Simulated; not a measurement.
One change: `BCB(C)C` becomes `CB(C)[SiH2]N`.

PBE0-D4/def2-TZVP geometries, multiplicity 1. Each molecule was computed in one conformer, which needn't be the lowest.

```csv
property,`BCB(C)C`
size of the dipole moment (B3LYP/def2-TZVPP) / D,0.96
LUMO energy (PBE0/def2-TZVPP) / eV,-1.50
LUMO energy (PBE/def2-TZVPP) / eV,-2.49
HOMO energy (ωB97M-V/def2-TZVPP) / eV,-10.79
HOMO–LUMO gap (PBE0/def2-TZVPP) / eV,7.00
HOMO–LUMO gap (PBE/def2-TZVPP) / eV,4.71
```

Problem. What does the change do to each property? (An estimate is asked.)

Solution. The calculation gave: 
| property | `CB(C)[SiH2]N` | shift |
| --- | --- | --- |
| size of the dipole moment (B3LYP/def2-TZVPP) / D | 1.82 | 0.86 |
| LUMO energy (PBE0/def2-TZVPP) / eV | -1.13 | 0.37 |
| LUMO energy (PBE/def2-TZVPP) / eV | -2.08 | 0.41 |
| HOMO energy (ωB97M-V/def2-TZVPP) / eV | -8.73 | 2.06 |
| HOMO–LUMO gap (PBE0/def2-TZVPP) / eV | 5.40 | -1.60 |
| HOMO–LUMO gap (PBE/def2-TZVPP) / eV | 3.16 | -1.55 |

With PBE0 the HOMO rises by 1.99 eV and the LUMO rises by 0.37 eV, so the gap narrows by about 1.62 eV. PBE moves the HOMO by 1.95 eV and ωB97M-V by 2.06 eV. Dipoles are sizes alone; their direction can turn.

B3LYP here is the variant with VWN-RPA as its local correlation; programs differ in this.

Positive LUMOs are unbound, so they and the gaps depend on the basis.

Wall times of runs on species here (15 atoms): PBE0-D4/def2-TZVPP single point (2 runs), 3.4 to 3.8 s each; B97M-V/def2-TZVPP single point, 8 s; wB97M-V/def2-TZVPP single point (2 runs), 13 to 14 s each; PBE0-D4/def2-TZVP relaxation (2 runs), 60 s to 1.7 min each; PBE0-D4/def2-TZVP vibrational analysis, 3.1 min. They ran on 4 threads of Arm Neoverse V1 (where recorded). Some hosts were shared with other jobs. The program was a development build.
